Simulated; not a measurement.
SiMe2(NHMe)2 (C₄H₁₄N₂Si), relaxed as a singlet with RKS PBE-D4/def2-SVP, starting from the GFN2-xTB geometry. Force threshold 0.02 eV/Å.

Start:

Cartesian coordinates in Å:
```
C -1.038 1.457 1.398
C 1.727 -0.008 1.477
C -0.266 1.007 -2.177
C -0.373 -2.338 -0.475
N 0.641 0.716 -1.091
N -0.851 -1.164 0.219
Si 0.117 0.243 0.487
H -0.559 2.423 1.520
H -1.308 1.102 2.387
H -1.956 1.614 0.842
H 1.513 -0.410 2.462
H 2.272 0.920 1.617
H 2.389 -0.706 0.975
H 1.495 1.248 -1.163
H 0.217 0.801 -3.135
H -1.136 0.364 -2.077
H -0.603 2.050 -2.177
H -1.543 -1.398 0.915
H -1.207 -2.863 -0.945
H 0.321 -2.017 -1.247
H 0.147 -3.039 0.189
```

Question: Estimate the energy that the relaxation releases and the steps that it takes.

Answer: 16.6 kJ/mol, in 7 steps; 15 s on 4 threads of Arm Neoverse V1 on a shared host. The force fell under the threshold at step 6, but the optimiser went on. No frequencies were taken in this run, so the end may be a saddle point.

Question: Does the start keep its bonding?

Answer: By distances, no bond broke or formed. The bond that changes most is C1–H9, from 1.09 to 1.11 Å (atoms count from 1).

Question: Predict the relaxed structure.

Answer: 
Cartesian coordinates in Å:
```
C -1.028 1.435 1.420
C 1.724 0.020 1.470
C -0.281 1.054 -2.190
C -0.353 -2.380 -0.444
N 0.626 0.773 -1.094
N -0.829 -1.199 0.248
Si 0.119 0.249 0.494
H -0.513 2.398 1.614
H -1.346 1.024 2.402
H -1.942 1.652 0.831
H 1.503 -0.329 2.500
H 2.297 0.968 1.555
H 2.382 -0.733 0.991
H 1.549 1.202 -1.187
H 0.138 0.741 -3.173
H -1.216 0.474 -2.042
H -0.573 2.130 -2.284
H -1.625 -1.364 0.868
H -1.154 -2.865 -1.047
H 0.445 -2.082 -1.156
H 0.078 -3.166 0.224
```
Bond lengths: 2 × N–Si 1.75 Å; 2 × C–Si 1.89 Å; 2 × C–N 1.45 Å; 12 × C–H 1.11 to 1.12 Å; 2 × H–N 1.02 Å.
